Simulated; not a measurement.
# Two structures, one formula

The two ends of one reaction step of C₆H₁₆BN, singlet (PBE0-D4/def2-TZVP).

A:

```xyz
24
angstrom
B 0.7186 1.0552 0.8095
N -0.2370 0.6851 -0.1458
C -0.6538 -0.6142 -0.6813
C 0.5391 -1.3612 -1.2730
C -1.6640 -0.3457 -1.7917
C -1.3253 -1.4522 0.4054
H -2.1917 -0.9237 0.8096
C 1.6668 0.0465 1.5726
C 0.8674 2.5982 1.1255
H -0.7587 1.4457 -0.5537
H 1.2918 -1.5780 -0.5153
H 0.2160 -2.3093 -1.7104
H 1.0093 -0.7625 -2.0563
H -1.2136 0.2524 -2.5888
H -2.5341 0.1920 -1.4033
H -2.0159 -1.2819 -2.2288
H -1.6633 -2.4097 0.0004
H -0.6411 -1.6556 1.2296
H 1.3594 -0.9992 1.5815
H 2.6637 0.0841 1.1157
H 1.8066 0.3641 2.6104
H 0.5896 2.7999 2.1664
H 1.9103 2.9196 1.0313
H 0.2598 3.2501 0.4906
```

B:

```xyz
24
angstrom
B 0.6964 1.5370 1.1901
N -0.5689 1.2526 0.6707
C -0.9671 -1.6604 -1.0867
C 0.4995 -1.8066 -1.3351
C -1.7259 -0.8989 -2.1262
C -1.5579 -2.1621 -0.0047
H -0.9239 0.3143 0.5642
C 1.6392 0.3499 1.6322
C 1.1726 3.0363 1.3226
H -1.2112 1.9684 0.3763
H 0.9907 -2.3814 -0.5497
H 0.6806 -2.3025 -2.2943
H 0.9774 -0.8232 -1.3924
H -1.3221 0.1139 -2.2287
H -2.7875 -0.8281 -1.8859
H -1.6246 -1.3763 -3.1063
H -2.6240 -2.0499 0.1616
H -0.9961 -2.7115 0.7429
H 1.1679 -0.6345 1.5756
H 2.5393 0.3244 1.0072
H 1.9961 0.4939 2.6573
H 1.3779 3.2813 2.3706
H 2.1181 3.1937 0.7926
H 0.4534 3.7693 0.9463
```

Program: an electronic-structure code. Basis: def2-TZVPP. Cores are frozen in the correlated methods. B3LYP uses VWN-RPA correlation.

Which structure is lower at CCSD(T), and by how much? (An estimate is asked for; the value comes from the calculation.)

Computed: A, by 0.541 eV (electronic energy, against the other). By their contacts, A is C₆H₁₆BN ([CH3][B]([CH3])[NH][C]([CH3])([CH3])[CH3]) and B is a complex of C₂H₈BN ([CH3][B]([CH3])[NH2]) + C₄H₈ (C=C(C)C).

All methods give the same order:

| method | E(B) − E(A) (eV) |
| --- | --- |
| SPW92 | 0.844 |
| PBE-D4 | 0.474 |
| BLYP-D4 | 0.293 |
| r2SCAN-D4 | 0.504 |
| B97M-V | 0.469 |
| PBE0-D4 | 0.583 |
| B3LYP-D4 | 0.382 |
| r2SCAN0-D4 | 0.584 |
| BHLYP-D4 | 0.476 |
| CAM-B3LYP-D4 | 0.487 |
| wB97X-V | 0.616 |
| wB97M-V | 0.534 |
| B2PLYP | 0.381 |
| PBE-QIDH | 0.658 |
| RPA on PBE | 0.561 |
| HF | 0.221 |
| MP2 | 0.614 |
| CCSD | 0.522 |
| CCSD(T) | 0.541 |

T1 diagnostic: at most 0.011.

Labels in which every atom is bracketed show which atoms are joined, not bond orders.

For scale, one of the runs: CCSD(T)/def2-TZVPP, 472 basis functions (an equivalent command: `dft run in.yaml --threads 6 --backend cuda`). The run took 33 s on 6 CPU threads and a share of one NVIDIA H100 (shared host), with 1 GiB of host memory at its peak.
